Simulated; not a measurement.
Calculated with an electronic-structure code (gas phase, PBE0-D4/def2-TZVP geometries, no zero-point term in ΔE). CCSD(T)/CBS adds triple-zeta CCSD(T) − MP2 to the extrapolated MP2 energy (def2 sets, frozen cores). This one scheme is used for every species. DFT in def2-TZVPP. One conformer a species, not always the lowest.

Consider the ligand exchange at the Si–C bond: `N=C(O)[SiH](N)O` + NH₃ → `N[SiH](N)O` + `N=CO`.

```json
{"level": "PBE-D4", "ΔE (eV)": "-0.63"}
{"level": "r2SCAN-D4", "ΔE (eV)": "-0.72"}
{"level": "PBE0-D4", "ΔE (eV)": "-0.69"}
{"level": "B2PLYP", "ΔE (eV)": "-0.76"}
{"level": "PBE0", "ΔE (eV)": "-0.73"}
{"level": "MP2/def2-TZVPP", "ΔE (eV)": "-0.74"}
{"level": "CCSD/def2-TZVPP", "ΔE (eV)": "-0.76"}
{"level": "MP2/CBS(def2)", "ΔE (eV)": "-0.74"}
```

What does CCSD(T)/CBS give? (Estimate.)

The calculation gave: -0.72 eV. The listed levels differ from it by 0.09, 0.00, 0.03, -0.04, -0.01, -0.02, -0.04, -0.02 eV.

Largest T1 diagnostic among the species: 0.014.

In def2-TZVPP, CCSD(T) changes the Hartree–Fock value by +0.18 eV (the triples alone add +0.04 eV) and MP2 changes it by +0.16 eV. The D4 term adds +0.06 eV with B3LYP and +0.04 eV with PBE0; it sums over pairs of atoms, weighted by their polarisabilities, and B3LYP, whose exchange is more repulsive, gets the larger term.

B3LYP here is the variant with VWN-RPA as its local correlation; programs differ in this.

CCSD(T)/CBS has its own doubt, a few kJ/mol and more with outer-core shells, so smaller differences from it don't rank the levels.

Wall times of runs on species here (4 to 12 atoms): PBE0-D4/def2-TZVPP single point (4 runs), 0.46 to 3.6 s each on 2 to 4 threads; r2SCAN-D4/def2-TZVPP single point (4 runs), 1.4 to 6.5 s each on 2 to 4 threads; PBE0-D4/def2-TZVP vibrational analysis (3 runs), 7.5 s to 2.7 min each on 2 threads; CCSD(T)/def2-TZVPP single point (4 runs), 1.6 s to 4.5 min each on 2 to 4 threads. They ran on AMD EPYC 7R13 or Arm Neoverse V2 (where recorded). Some hosts were shared, and the program was a development build.
